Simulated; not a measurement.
Results of a calculation; reference values are marked as such.
Lu V, configuration [Kr] 4d10 4f13 5p6 6p2 (not the ground configuration).

Level of theory: Dirac Kohn-Sham, exchange-only PBE, spin-unpolarised, spherical densities, finite nucleus; open shells are shared between the two j in proportion to 2j + 1; Fermi nuclear charge, rms radius 5.37 fm (a radial shooting solver on a logarithmic mesh with Libxc functionals).

Energy parts (eV):
| part | energy |
|---|---|
| total | -396357.73 |
| kinetic | 441770.62 |
| electron-nucleus | -981380.98 |
| Hartree | 151294.04 |
| exchange | -8041.41 |

Orbitals (lengths in bohr, moments of r in powers of bohr; <r^-3> diverges for s and p1/2; r(90%) holds 90 % of the orbital's charge):
orbital      occ.  eigenvalue (eV)       <r^4>      <r>  r(90%)  <r^-3>  small-component weight
1s1/2           2        -63212.72   7.076e-07  0.01932  0.0351       -                7.11e-02
2s1/2           2        -10809.85   0.0001076  0.08125   0.127       -                1.60e-02
2p1/2           2        -10322.43  0.00006532  0.06740   0.112       -                1.61e-02
2p3/2           4        -9204.845  0.00009202  0.07502   0.122   14150                1.46e-02
3s1/2           2        -2501.174    0.004025   0.2122   0.312       -                5.21e-03
3p1/2           2        -2285.183    0.003580   0.2020   0.304       -                5.16e-03
3p3/2           4        -2046.813    0.004618   0.2162   0.324    3144                4.75e-03
3d3/2           4        -1679.595    0.003187   0.1898   0.296   539.8                4.63e-03
3d5/2           6        -1627.544    0.003445   0.1942   0.301   465.6                4.52e-03
4s1/2           2        -550.9883     0.09664   0.4776   0.687       -                1.70e-03
4p1/2           2        -462.9451      0.1070   0.4845   0.705       -                1.61e-03
4p3/2           4        -408.5735      0.1383   0.5169   0.752   717.4                1.45e-03
4d3/2           4        -263.5856      0.1840   0.5389   0.809   106.7                1.27e-03
4d5/2           6        -253.6203      0.1997   0.5502   0.826   90.25                1.22e-03
5p1/2           2         -93.4973       4.110    1.218    1.76       -                3.28e-04
5p3/2           4         -84.9813       5.312    1.300    1.87   112.2                2.92e-04
4f5/2     5.57143         -75.0063      0.6880   0.6608    1.10   15.37                8.28e-04
4f7/2     7.42857         -73.3583      0.7302   0.6701    1.12   14.70                8.11e-04
6p1/2    0.666667         -32.8359       102.6    2.774    3.92       -                8.20e-05
6p3/2     1.33333         -31.0458       124.7    2.916    4.11   24.11                7.60e-05

The highest occupied level is 6p3/2 at -31.046 eV. The electron density at the nucleus is 1.11e+06 e/bohr^3. Summed over all electrons, <r^2> = 43.12 bohr^2, which gives a Langevin (diamagnetic) susceptibility term of -34.2 x 10^-6 cm^3/mol.

Timing: the calculation behind this took 0.2 s on one thread (processor not recorded).
